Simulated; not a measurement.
Start from `[SiH3]C1=CO[SiH2]1` and change one element to get `[SiH3]C1=C[Se][SiH2]1`.

PBE0-D4/def2-TZVP geometries, multiplicity 1.

Scalar relativity is left out up to krypton.

| property | `[SiH3]C1=CO[SiH2]1` |
| --- | --- |
| LUMO energy (PBE0/def2-TZVPP) / eV | -0.51 |
| HOMO–LUMO gap (B3LYP/def2-TZVPP) / eV | 6.26 |
| HOMO–LUMO gap (ωB97M-V/def2-TZVPP) / eV | 10.62 |
| size of the dipole moment (PBE/def2-TZVPP) / D | 0.47 |
| HOMO energy (B3LYP/def2-TZVPP) / eV | -6.98 |
| size of the dipole moment (ωB97M-V/def2-TZVPP) / D | 0.44 |

Give the same properties after the change, and the shifts. (Best estimate.)

Computed: 
| property | `[SiH3]C1=C[Se][SiH2]1` | shift |
| --- | --- | --- |
| LUMO energy (PBE0/def2-TZVPP) / eV | -1.03 | -0.52 |
| HOMO–LUMO gap (B3LYP/def2-TZVPP) / eV | 5.11 | -1.15 |
| HOMO–LUMO gap (ωB97M-V/def2-TZVPP) / eV | 9.60 | -1.02 |
| size of the dipole moment (PBE/def2-TZVPP) / D | 0.38 | -0.09 |
| HOMO energy (B3LYP/def2-TZVPP) / eV | -6.30 | 0.68 |
| size of the dipole moment (ωB97M-V/def2-TZVPP) / D | 0.59 | 0.15 |

With PBE0 the HOMO rises by 0.68 eV and the LUMO falls by 0.52 eV, so the gap narrows by about 1.20 eV. PBE moves the HOMO by 0.52 eV and ωB97M-V by 0.83 eV. Dipoles are sizes alone; their direction can turn.

B3LYP here is the variant with VWN-RPA as its local correlation; programs differ in this.

Spin–orbit coupling is left out; it splits and shifts lone-pair levels of the heavy atoms by tenths of an eV.

Positive LUMOs are unbound, so they and the gaps depend on the basis.

Wall times of runs on species here (11 atoms): PBE0-D4/def2-TZVPP single point (2 runs), 3.2 to 8.5 s each; wB97M-V/def2-TZVPP single point (2 runs), 13 to 31 s each; PBE0-D4/def2-TZVP relaxation (2 runs), 31 s to 3.5 min each. They ran on 4 threads of Arm Neoverse N1 or Arm Neoverse V1. The hosts were shared with other jobs. The program was a development build.
